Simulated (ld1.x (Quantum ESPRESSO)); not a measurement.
**Logarithmic derivatives: dysprosium, RRKJ**

```json
{
  "Element": "Dy",
  "Generator": "ld1.x (Quantum ESPRESSO) 7.5",
  "Type": "norm-conserving RRKJ (Kleinman–Bylander form)",
  "Functional": "PBEsol",
  "Relativity": "scalar-relativistic",
  "Frozen core": "[Kr] 4d10 5s2",
  "Valence charge": "18",
  "Reference configuration": "4f10 5p6 5d1 6s1 6p0",
  "Partial waves": "5p (bound): rc 2.15 bohr; 5d (bound): rc 3.55 bohr; 4f (bound): rc 0.85 bohr; 6s (bound): rc 3.70 bohr",
  "Local potential": "the s channel",
  "Core correction": "a·sin(br)/r model core inside 0.40 bohr",
  "rho0": "0.005"
}
```

The phase is arctan(r·u′/u) with u = r·R(r), unwrapped; energies in Ry, scanned from -4 to 5 Ry. A pole is an energy at which the radial function vanishes at the test radius. The pseudo phase is shifted by a multiple of π to meet the all-electron one at the reference energy, and phase errors are pseudo minus all-electron; the curves can meet again beyond the range given. Levels narrower than the energy grid can be missing from the lists of poles.

Question: For each channel, where are the poles, and over which energies does the pseudopotential scatter like the atom?

Answer:

```tsv
channel	radius (bohr)	reference energy (Ry)	poles, all-electron	poles, pseudo	unbroken range about the reference energy with phases within 0.05 rad	phase error 1 Ry above the reference energy (rad)
s	4.02	-0.26	-3.53, 0.49, 4.16	0.46, 2.75	-3.5 to 1.0	-0.023
p	4.02	-1.81	-1.80, 1.23	-1.80, 1.76	below -0.4	+0.010
d	4.02	-0.07	0.21, 2.67	0.22, 3.34	below 0.7	+0.132
f	4.02	-0.18	-0.17, 1.93, 4.92	-0.17, 2.60	below 0.4	+0.426
```

Phases in the p channel:

```csv
E (Ry),all-electron,pseudo
-4.00,1.441,1.441
-3.76,1.437,1.437
-3.52,1.431,1.431
-3.28,1.426,1.426
-3.04,1.419,1.419
-2.80,1.412,1.412
-2.56,1.402,1.403
-2.32,1.391,1.391
-2.08,1.372,1.373
-1.84,1.167,1.169
-1.60,-1.765,-1.764
-1.36,-1.795,-1.793
-1.12,-1.827,-1.822
-0.88,-1.868,-1.860
-0.64,-1.932,-1.915
-0.40,-2.046,-2.005
-0.16,-2.307,-2.180
0.08,-3.100,-2.616
0.32,-4.095,-3.576
0.56,-4.445,-4.208
0.80,-4.588,-4.447
1.04,-4.668,-4.562
1.28,-4.723,-4.630
1.52,-4.769,-4.677
1.76,-4.813,-4.713
2.00,-4.864,-4.744
2.24,-4.934,-4.772
2.48,-5.052,-4.801
2.72,-5.332,-4.834
2.96,-6.264,-4.875
3.20,-7.244,-4.931
3.44,-7.537,-5.023
3.68,-7.655,-5.211
3.92,-7.720,-5.749
4.16,-7.761,-6.880
4.40,-7.792,-7.398
4.64,-7.815,-7.579
4.88,-7.835,-7.667
```

Run time: the calculation behind this needed 3.5 s (wall time) on one thread (processor not recorded).
